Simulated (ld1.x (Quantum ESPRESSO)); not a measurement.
**polonium (Po): one change to an RRKJ potential, before and after**

| Item | Value |
| --- | --- |
| Element | polonium (Po) |
| Generator | ld1.x (Quantum ESPRESSO) 7.5 |
| Type | norm-conserving RRKJ (Kleinman–Bylander form) |
| Functional | PBEsol |
| Relativity | scalar-relativistic |
| Frozen core | [Xe] 4f14 |
| Valence charge | 16 |
| Reference configuration | 5d10 6s2 6p4 |
| Partial waves | 6s (bound): rc 1.70 bohr; 6p (bound): rc 1.90 bohr; 5d (bound): rc 1.95 bohr |
| Local potential | all-electron potential smoothed inside 1.80 bohr (lloc = -2) |
| Core correction | Bessel-smoothed model core inside 1.30 bohr |
| rho0 | 0.01 |

All-electron outer shells of the reference configuration (PBEsol, scalar-relativistic, ld1.x):

| shell | level (eV) | outermost node (bohr) | outermost maximum (bohr) |
| --- | --- | --- | --- |
| 5s | -171.91 | 0.43 | 0.76 |
| 5p | -106.14 | 0.47 | 0.83 |
| 5d | -33.20 | 0.50 | 0.99 |
| 6s | -16.97 | 0.96 | 1.79 |
| 6p | -5.65 | 1.11 | 2.30 |

Change: wave 6s (bound): rc 1.70 bohr becomes 6s (bound): rc 1.82 bohr.

Cutoffs: the cutoffs (Ry, on a coarse ladder) from which the occupation-weighted sum of valence levels, in a spherical-Bessel basis at the reference potential, stays within 10 and 1 mRy of its value at 400 Ry; they do not see the model core or the augmentation charge, which bear on the density cutoff. Errors are all-electron minus pseudo energies relative to the spin-unpolarised reference configuration.

Task: How do hardness, ghosts and transferability respond?

Result: The potential gets neither clearly harder nor softer (45 Ry and 70 Ry → 45 Ry and 70 Ry); the d channel sets the loose cutoff, while the largest relative change is in s, which becomes harder; of the 7 tests that both files solve, the error grows in 0 and shrinks in 2 by more than 15 % and 0.3 meV (median size 3.0 → 2.2 meV); neither file shows a bound ghost.

```csv
quantity,base,changed
"cutoff, loose",45 Ry,45 Ry
"cutoff, tight",70 Ry,70 Ry
loose cutoff by channel (10 mRy a level),"s 30 Ry, p 10 Ry, d 40 Ry","s 35 Ry, p 10 Ry, d 40 Ry"
bound ghosts,none,none
"error for 5d10 6s2 6p3, meV [ΔE 9.25 eV]",-0.8,-0.7
"error for 5d10 6s2 6p2, meV [ΔE 26.30 eV]",+3.0,+2.9
"error for 5d10 6s2 6p1, meV [ΔE 51.86 eV]",+3.8,+3.1
"error for 5d10 6s2 6p4.3, meV [ΔE -1.39 eV]",+0.7,+0.7
"error for 5d10 6s2 6p3.5, meV [ΔE 3.70 eV]",-0.9,-0.9
"error for 5d10 6s1 6p5, meV [ΔE 11.49 eV]",-3.1,-2.2
"error for 5d10 6s1 6p4, meV [ΔE 21.44 eV]",+7.2,+7.6
s: phases at 2.15 bohr within 0.05 rad from the reference energy up to (Ry; the scan ends near 5),0.9,1.1
p: phases at 2.15 bohr within 0.05 rad from the reference energy up to (Ry; the scan ends near 5),0.9,0.9
d: phases at 2.15 bohr within 0.05 rad from the reference energy up to (Ry; the scan ends near 5),1.1,1.1
```

Cost: two timed runs behind this needed 1.4 s of wall time each, on one thread (processor not recorded).
